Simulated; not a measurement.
U0.75+, 91.25 electrons, occupied as [Rn] 5f3 6d1 7s(up 1, down 0.25) (fractional occupations, a model configuration).

All-electron calculation, scalar-relativistic Kohn-Sham, PBE, spin-polarised, spherical densities, finite nucleus; open shells are filled with parallel spins first (spin-orbit coupling, left out, can overturn this in heavy ions); Fermi nuclear charge, rms radius 5.8571 fm. Program: a radial shooting solver on a logarithmic mesh with Libxc functionals.

Energy parts (eV):
| part | energy |
|---|---|
| total | -760865.73 |
| kinetic | 893532.14 |
| electron-nucleus | -1924460.82 |
| Hartree | 282895.54 |
| exchange-correlation | -12832.59 |

Orbitals (lengths in bohr, moments of r in powers of bohr; r(max) is where P^2 peaks):
1s up: occ. 1; eigenvalue (eV) -115923.9; r(max) 0.008131; <r^2> 0.0002620
1s down: occ. 1; eigenvalue (eV) -115923.9; r(max) 0.008131; <r^2> 0.0002620
2s up: occ. 1; eigenvalue (eV) -21681.37; r(max) 0.04832; <r^2> 0.003913
2s down: occ. 1; eigenvalue (eV) -21681.35; r(max) 0.04832; <r^2> 0.003913
2p up: occ. 3; eigenvalue (eV) -18027.82; r(max) 0.04127; <r^2> 0.003496
2p down: occ. 3; eigenvalue (eV) -18027.80; r(max) 0.04127; <r^2> 0.003496
3s up: occ. 1; eigenvalue (eV) -5477.947; r(max) 0.1367; <r^2> 0.02506
3s down: occ. 1; eigenvalue (eV) -5477.687; r(max) 0.1367; <r^2> 0.02506
3p up: occ. 3; eigenvalue (eV) -4462.995; r(max) 0.1395; <r^2> 0.02685
3p down: occ. 3; eigenvalue (eV) -4462.724; r(max) 0.1395; <r^2> 0.02685
3d up: occ. 5; eigenvalue (eV) -3578.896; r(max) 0.1140; <r^2> 0.02236
3d down: occ. 5; eigenvalue (eV) -3578.682; r(max) 0.1140; <r^2> 0.02236
4s up: occ. 1; eigenvalue (eV) -1399.101; r(max) 0.3045; <r^2> 0.1157
4s down: occ. 1; eigenvalue (eV) -1398.919; r(max) 0.3045; <r^2> 0.1157
4p up: occ. 3; eigenvalue (eV) -1067.307; r(max) 0.3254; <r^2> 0.1350
4p down: occ. 3; eigenvalue (eV) -1067.154; r(max) 0.3254; <r^2> 0.1350
4d up: occ. 5; eigenvalue (eV) -732.2599; r(max) 0.3285; <r^2> 0.1474
4d down: occ. 5; eigenvalue (eV) -732.0929; r(max) 0.3285; <r^2> 0.1474
4f up: occ. 7; eigenvalue (eV) -377.1709; r(max) 0.2855; <r^2> 0.1473
4f down: occ. 7; eigenvalue (eV) -376.9105; r(max) 0.2855; <r^2> 0.1472
5s up: occ. 1; eigenvalue (eV) -314.4192; r(max) 0.6336; <r^2> 0.4983
5s down: occ. 1; eigenvalue (eV) -313.5216; r(max) 0.6332; <r^2> 0.4969
5p up: occ. 3; eigenvalue (eV) -212.0450; r(max) 0.7041; <r^2> 0.6342
5p down: occ. 3; eigenvalue (eV) -210.8399; r(max) 0.7033; <r^2> 0.6319
5d up: occ. 5; eigenvalue (eV) -103.9672; r(max) 0.7971; <r^2> 0.8877
5d down: occ. 5; eigenvalue (eV) -102.4115; r(max) 0.7954; <r^2> 0.8835
5f up: occ. 3; eigenvalue (eV) -8.4589; r(max) 1.063; <r^2> 2.728
5f down: occ. 0; eigenvalue (eV) -6.6109; r(max) 1.059; <r^2> 2.817
6s up: occ. 1; eigenvalue (eV) -52.9135; r(max) 1.350; <r^2> 2.419
6s down: occ. 1; eigenvalue (eV) -51.0046; r(max) 1.350; <r^2> 2.426
6p up: occ. 3; eigenvalue (eV) -28.3465; r(max) 1.612; <r^2> 3.709
6p down: occ. 3; eigenvalue (eV) -26.5793; r(max) 1.615; <r^2> 3.733
6d up: occ. 1; eigenvalue (eV) -6.9425; r(max) 2.357; <r^2> 10.33
6d down: occ. 0; eigenvalue (eV) -5.5181; r(max) 2.382; <r^2> 11.31
7s up: occ. 1; eigenvalue (eV) -8.4087; r(max) 3.339; <r^2> 15.94
7s down: occ. 0.25; eigenvalue (eV) -7.2019; r(max) 3.410; <r^2> 17.06

The highest occupied level is 6d up at -6.942 eV. Spin moment in Bohr magnetons: 4.75. The electron density at the nucleus is 6.766e+06 e/bohr^3 (large components only). The density falls to 0.001 e/bohr^3 at r = 4.91 bohr.

The run behind this needed 0.52 s of wall time on one thread (processor not recorded).
